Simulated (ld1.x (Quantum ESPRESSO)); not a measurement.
# Transferability test, TM semilocal potential for Sr

- Element: Sr (Z = 38)
- Generator: ld1.x (Quantum ESPRESSO) 7.5
- Type: norm-conserving Troullier–Martins (semilocal form)
- Functional: PBEsol
- Relativity: scalar-relativistic
- Frozen core: [Ar] 3d10
- Valence charge: 10
- Reference configuration: 4s2 4p6 4d0 5s1.5 5p0.5
- Partial waves: 4p (bound): rc 2.15 bohr; 4d (bound, empty): rc 3.75 bohr; 4s (bound): rc 2.20 bohr
- Local potential: the s channel
- Core correction: Bessel-smoothed model core, default radius (core density twice the valence density)

Occupied shells without a wave of their own: 5p, 5s. They enter only through the test configuration that unscreens the potential, and ld1.x also counts them in the model core charge.

Energies are relative to the spin-unpolarised reference configuration 4s2 4p6 4d0 5s1.5 5p0.5; without spin polarisation the order of configurations can differ from experiment.

ld1.x takes every shell without a wave as core, so the model core holds the 5p, 5s electrons as well and exchange and correlation see them twice. This cancels in the reference configuration, but the file is broken for other ones, and its errors say nothing about a proper core correction.

| valence configuration | charge | ΔE all-electron (eV) | error AE − PS (meV) |
| --- | --- | --- | --- |
| 4s2 4p6 4d0 5s2 5p0 | 0 | -1.145 | +286 |
| 4s2 4p6 4d0 5s1 5p0 | +1 | 4.750 | -616 |
| 4s2 4p6 4d0 5s0 5p0 | +2 | 15.645 | -2538 |
| 4s2 4p6 4d0.5 5s1.5 5p0 | 0 | 0.004 | -13 |
| 4s2 4p6 4d1 5s1 5p0 | 0 | 1.187 | -298 |
| 4s2 4p6 4d0 5s1.5 5p0 | +0.5 | 1.200 | -64 |
| 4s2 4p5 4d0 5s2 5p0 | +1 | 27.154 | +622 |

Levels in the configuration 4s2 4p6 4d0 5s1.5 5p0:

```csv
level,all-electron (eV),pseudo (eV)
4s,-43.891,-44.004
4p,-25.807,-25.923
5s,-5.875,-6.760
```

These tests converged, but a pseudo level misses the all-electron one widely, so the file describes the atom poorly there or has found another state: 4s2 4p6 4d0 5s0 5p0: empty 5p by 4.1 eV.

The potential misses its own reference levels by up to 0.7 eV.

Timing: the run behind this took 1.4 s of wall time on one thread (processor not recorded).
